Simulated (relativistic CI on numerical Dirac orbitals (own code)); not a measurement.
## Electric-dipole transitions in Sg⁴⁸⁺

These numbers are calculated, not measured: Dirac-Coulomb-Breit CI, KLI orbitals optimised for each configuration, a model potential for QED, unscaled Slater integrals (own radial code, finite nucleus).

CI space (outside the closed core [Ar] 3d10): 4s2 4p6 4d10 4f12, 4s2 4p6 4d9 4f13, 4s2 4p6 4d10 4f11 5s, 4s2 4p6 4d8 4f14, 4s2 4p6 4d10 4f10 5s2, 4s2 4p6 4d10 4f11 5p, 4s2 4p5 4d10 4f13, 4s2 4p6 4d10 4f10 5s 5p, 4s2 4p6 4d9 4f12 5s, 4s2 4p6 4d10 4f11 5d, 4s2 4p6 4d9 4f11 5s2, 4s2 4p6 4d10 4f10 5p2, 4s2 4p6 4d10 4f10 5s 5d, 4s2 4p4 4d10 4f14, 4s 4p6 4d10 4f13, 4s2 4p6 4d8 4f13 5s, 4s2 4p6 4d10 4f11 5f, 4s2 4p6 4d9 4f12 5p, 4s2 4p5 4d9 4f14, 4s2 4p6 4d10 4f11 6s, 4s2 4p6 4d10 4f11 5g, 4s2 4p6 4d10 4f11 6p, 4s2 4p6 4d8 4f13 5d, 4s2 4p5 4d10 4f12 5s, 4p6 4d10 4f14, 4s2 4p6 4d10 4f11 6d, 4s 4p6 4d9 4f14, 4s2 4p6 4d10 4f11 7s, 4s2 4p4 4d10 4f13 5s, 4s 4p5 4d10 4f14, 4s 4p6 4d10 4f12 5s, 4s 4p5 4d10 4f13 5s, 4p6 4d10 4f13 5s, 4s 4p6 4d10 4f12 6s, 4p6 4d10 4f13 5p. Levels of other configurations are missing.

```csv
λ vac (nm),Lower,Upper,A (s⁻¹),E lower (eV),E upper (eV)
2.2590,4s2 4p6 4d10 4f12 3H_4 [11],4s2 4p6 4d9 4f13 3G°_3 [196],7.29e+12,56.058,604.905
2.2862,4s2 4p6 4d10 4f12 1I_6 [9],4s2 4p6 4d9 4f13 1H°_5 [191],6.71e+12,38.368,580.690
2.2953,4s2 4p6 4d10 4f12 3H_5 [5],4s2 4p6 4d9 4f13 3G°_4 [183],4.06e+12,26.958,567.117
2.5869,4s2 4p6 4d10 4f12 3H_6 [1],4s2 4p6 4d9 4f13 3G°_5 [99],5.33e+12,0.000,479.268
2.5928,4s2 4p6 4d10 4f12 3F_4 [2],4s2 4p6 4d9 4f13 3D°_3 [100],3.64e+12,1.891,480.073
2.6401,4s2 4p6 4d10 4f12 3H_5 [5],4s2 4p6 4d9 4f13 3G°_4 [112],2.27e+12,26.958,496.578
2.6809,4s2 4p6 4d10 4f12 1D_2 [3],4s2 4p6 4d9 4f13 1D°_2 [94],2.88e+12,9.374,471.850
2.6919,4s2 4p6 4d10 4f12 3F_4 [2],4s2 4p6 4d9 4f13 3F°_4 [89],2.09e+12,1.891,462.478
2.6925,4s2 4p6 4d10 4f12 3H_6 [1],4s2 4p6 4d9 4f13 3H°_6 [88],8.89e+11,0.000,460.472
4.0264,4s2 4p6 4d10 4f11 5s 5I°_8 [14],4s2 4p6 4d10 4f11 5p 5I_8 [200],1.23e+12,376.324,684.251
4.0296,4s2 4p6 4d10 4f11 5s 3F°_4 [24],4s2 4p6 4d10 4f11 5p 3G_5 [218],1.92e+12,396.621,704.303
4.0312,4s2 4p6 4d10 4f11 5s 3H°_6 [18],4s2 4p6 4d10 4f11 5p 3I_7 [208],1.87e+12,384.492,692.050
4.0480,4s2 4p6 4d10 4f11 5s 3G°_5 [16],4s2 4p6 4d10 4f11 5p 3H_6 [203],1.56e+12,382.281,688.568
4.0482,4s2 4p6 4d10 4f11 5s 5G°_6 [30],4s2 4p6 4d10 4f11 5p 5H_7 [231],1.81e+12,410.088,716.359
4.0524,4s2 4p6 4d10 4f11 5s 5I°_8 [14],4s2 4p6 4d10 4f11 5p 5K_9 [198],2.06e+12,376.324,682.279
4.0538,4s2 4p6 4d10 4f11 5s 5I°_7 [26],4s2 4p6 4d10 4f11 5p 5K_8 [222],2.04e+12,403.517,709.361
4.0607,4s2 4p6 4d10 4f11 5s 3I°_7 [15],4s2 4p6 4d10 4f11 5p 3I_7 [201],1.26e+12,378.990,684.318
4.0649,4s2 4p6 4d10 4f11 5s 3K°_8 [35],4s2 4p6 4d10 4f11 5p 3L_9 [233],2.03e+12,411.543,716.555
4.0677,4s2 4p6 4d10 4f11 5s 3I°_7 [15],4s2 4p6 4d10 4f11 5p 3H_6 [199],1.77e+12,378.990,683.795
4.0796,4s2 4p6 4d10 4f11 5s 3L°_9 [48],4s2 4p6 4d10 4f11 5p 3M_10 [256],2.03e+12,419.375,723.286
```

Terms are leading LS components. Brackets give the number of a level in order of energy, since labels repeat. The list gives strong lines, with weight on those to low levels, without lines whose two gauges differ by over a factor of 2.5, among the lowest 400 of 9972 levels, so that lines to higher ones, which can be the strongest, are missing. Levels whose partners in the same complex of configurations lie outside the list can be far off, and so can their lines. Rates are taken at the computed energies, electric ones in the length gauge.

At this charge energies of transitions that change n are usually good to better than 1 %, and those within a shell (Δn = 0) to a few per cent.

LS names give the leading component of a level, which can be under half, so a name can repeat, a term be missing and a line seem to break the LS rules.

Run time: the run behind this took 20 s of wall time on one thread (processor not recorded).
